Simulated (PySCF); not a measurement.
B2(mu-H)2(H)4 (B2H6), SMILES B.B (of the two monomers; the molecule is their bridged dimer), neutral, multiplicity 1.

Geometry optimised at PBE0-D3(BJ)/def2-TZVP. The isomer is the one that the SMILES or the coordinates give; other isomers of the formula were not compared.

Calculation: B3LYP/def2-TZVPD (PySCF).

Symmetry labels are those of the subgroup D2h that the program uses (full group D2h).

Computed valence orbital energies around the gap with their symmetry:
```csv
orbital,symmetry,energy (eV)
HOMO−7,Ag,-184.04
HOMO−6,B1u,-184.03
HOMO−5,Ag,-18.30
HOMO−4,B1u,-12.61
HOMO−3,B3u,-11.83
HOMO−2,B2u,-10.70
HOMO−1,Ag,-10.30
HOMO,B3g,-9.05
LUMO,B2g,-1.14
LUMO+1,Ag,-0.03
LUMO+2,B1u,0.64
LUMO+3,Ag,1.15
```
